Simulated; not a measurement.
Reaction (redistribution): `N[CH2][Zn][SiH3]` + `FB(F)Br` → `N[CH2][Zn][F]` + `FB([SiH3])Br`

Gas-phase electronic energies from the program, PBE0-D4/def2-TZVP geometries. CCSD(T)/CBS is the MP2 limit (def2-TZVPP, def2-QZVPP) plus CCSD(T) − MP2 in def2-TZVPP, frozen cores. DFT in def2-TZVPP. B3LYP here is the variant with VWN-RPA as its local correlation; programs differ in this. For Br outer-core shells are correlated without core-valence functions, which leaves a few kJ/mol of doubt a bond. Scalar relativity is left out up to krypton. One conformer a species, not always the lowest.

```
             level  ΔE (kcal/mol)  difference from CCSD(T)/CBS
            PBE-D4           20.7                          2.3
         r2SCAN-D4           21.2                          2.8
           PBE0-D4           21.6                          3.2
          B3LYP-D4           20.4                          2.0
           ωB97X-V           18.9                          0.5
           ωB97M-V           21.3                          2.9
            B2PLYP           20.0                          1.6
               PBE           20.9                          2.5
            r2SCAN           21.2                          2.8
              PBE0           21.8                          3.4
             B3LYP           20.8                          2.4
     HF/def2-TZVPP           21.0                          2.6
    MP2/def2-TZVPP           19.8                          1.4
SCS-MP2/def2-TZVPP           19.1                          0.7
   CCSD/def2-TZVPP           20.3                          1.9
CCSD(T)/def2-TZVPP           20.4                          2.0
     HF/def2-QZVPP           19.7                          1.3
    MP2/def2-QZVPP           18.2                         -0.2
SCS-MP2/def2-QZVPP           17.6                         -0.8
      HF/CBS(def2)           19.5                          1.1
     MP2/CBS(def2)           17.8                         -0.6
    CCSD/CBS(def2)           18.4                          0.0
       CCSD(T)/CBS           18.4                            0
```

Largest T1 diagnostic among the species: 0.015.

From PBE to PBE0 (25 % exact exchange), in def2-TZVPP and without D4, ΔE moves by +0.9 kcal/mol.

Wall-clock times of runs on species here (4 to 11 atoms): PBE-D4/def2-TZVPP single point (4 runs), 1.4 to 3 s each; B3LYP-D4/def2-TZVPP single point (4 runs), 2.3 to 7 s each; B97M-V/def2-TZVPP single point (3 runs), 4.3 to 4.7 s each; wB97M-V/def2-TZVPP single point (4 runs), 6.5 to 13 s each; CCSD(T)/def2-TZVPP single point (2 runs), 11 to 31 s each; PBE0-D4/def2-TZVP vibrational analysis (3 runs), 24 to 91 s each. They ran on 2 to 4 threads of various Arm Neoverse and Intel Xeon processors (where recorded). Some hosts were shared, and the program was a development build.
